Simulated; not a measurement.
Spin polarisation of the 6p3 shell in the astatine ion At2+. Start: [Hg] 6p(up 1.5, down 1.5); electrons of 6p are moved from spin down to spin up, other shells keep equal spins. Method: scalar-relativistic Kohn-Sham, r2SCAN, spin-polarised, spherical densities, finite nucleus; meta-GGA in the generalised Kohn-Sham scheme; Fermi nuclear charge, rms radius of each element as measured or else 0.836 A^(1/3) + 0.57 fm; computed with a radial shooting solver on a logarithmic mesh with Libxc functionals. Estimate the energy gained and the exchange splitting at a moment of 3 Bohr magnetons.

Answer. At moment 3 the spin-polarisation energy is -2.606 eV and the 6p exchange splitting 3.715 eV, that is 1.238 eV per Bohr magneton; E = -I m^2/4 would give I = 1.158 eV.

Cost: two timed runs behind this took 0.26 s of wall time each, on one thread (processor not recorded).
